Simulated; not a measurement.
Reaction (hydrogenolysis of a C–S bond): `CC(C)CCSCCC(C)C` + H₂ → `CCC(C)C` + `CC(C)CCS`

Gas-phase electronic energies from the program, PBE0-D4/def2-TZVP geometries. CBS: MP2 limit from def2 TZ/QZ plus the TZ coupled-cluster correction, frozen cores. This one scheme is used for every species. DFT in def2-TZVPP. One conformer a species, not always the lowest.

CCSD(T)/CBS gives -0.63 eV.

Problem. Another level gave -0.66 eV. Which?
A. MP2/def2-TZVPP
B. r2SCAN/def2-TZVPP
C. B2PLYP/def2-TZVPP
D. ωB97M-V/def2-TZVPP

Solution. D. ωB97M-V -0.66, MP2/def2-TZVPP -0.57, B2PLYP -0.78, r2SCAN -0.71 eV.

Largest T1 diagnostic among the species: 0.009.

From PBE to PBE0 (25 % exact exchange), in def2-TZVPP and without D4, ΔE moves by −0.04 eV. The D4 term adds +0.23 eV with B3LYP and +0.14 eV with PBE0; it sums over pairs of atoms, weighted by their polarisabilities, and B3LYP, whose exchange is more repulsive, gets the larger term.

B3LYP here is the variant with VWN-RPA as its local correlation; programs differ in this.

CCSD(T)/CBS has its own doubt, a few kJ/mol and more with outer-core shells, so smaller differences from it don't rank the levels.

Wall-clock times of runs on species here (2 to 33 atoms): PBE0-D4/def2-TZVP vibrational analysis, 0.15 s on 2 threads; PBE0-D4/def2-TZVP relaxation (4 runs), 0.15 to 41 s each on 2 to 11 threads, plus one NVIDIA H100 GPU for 3 of the runs. The processor was AMD EPYC 7R13 (where recorded). Some hosts and some GPUs were shared with other jobs. The program was a development build.
